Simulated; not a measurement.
Ra III, 86 electrons, occupied as [Rn]. All-electron calculation, Dirac Kohn-Sham, LDA (Slater exchange, Perdew-Zunger correlation), spin-unpolarised, spherical densities, finite nucleus; Fermi nuclear charge, rms radius 5.7211 fm. Program: a radial shooting solver on a logarithmic mesh with Libxc functionals.

Normalised radial functions P(r) = r R(r) (large component), r in bohr:

```
   r/bohr * 5d5/2, o 6s1/2, + 6p3/2 (the largest magnitude, 1.12, reaches the edge; | marks zero, & curves that meet)
 0.001034                             &o
 0.001402                             & o
 0.001885                             & o
 0.002534                             & o
 0.003406                             &  o
 0.004617                             &  o
 0.006207                             *+ o
 0.008345                             *+o
  0.01122                             *+o
  0.01521                             o*+
  0.02044                            o|* +
  0.02749                          o  | *+
  0.03695                         o   |  +*
  0.05008                          o  | +   *
  0.06733                             &        *
  0.09053                          +  |   o     *
   0.1217                        +    |     o *
    0.165                           + |&
   0.2218                   *   o     |   +
   0.2982              *      o       |      +
   0.4009                     *       |o+
    0.539                      +      |        * o
   0.7305                   +         |       o               *
   0.9821                     o      +|                          *
     1.32        o                    |           +      *
    1.775        o                    |        *         +
    2.406                 o           | *              +
    3.235                         o   *        +
    4.349                            o*  +
    5.847                             &+
```

5d5/2: eigenvalue -79.067 eV, 2 radial nodes at r = 0.168, 0.467 bohr, <r> = 1.01 bohr, 90 % of the charge inside 1.48 bohr. 6s1/2: eigenvalue -47.247 eV, 5 radial nodes at r = 0.0167, 0.0679, 0.175, 0.388, 0.859 bohr, <r> = 1.67 bohr, 90 % of the charge inside 2.38 bohr. 6p3/2: eigenvalue -27.289 eV, 4 radial nodes at r = 0.0658, 0.186, 0.431, 1.01 bohr, <r> = 2.13 bohr, 90 % of the charge inside 3.08 bohr.

Cost: the run behind this needed 0.15 s of wall time on one thread of Arm Neoverse V2. The host was shared, so the time is rough.
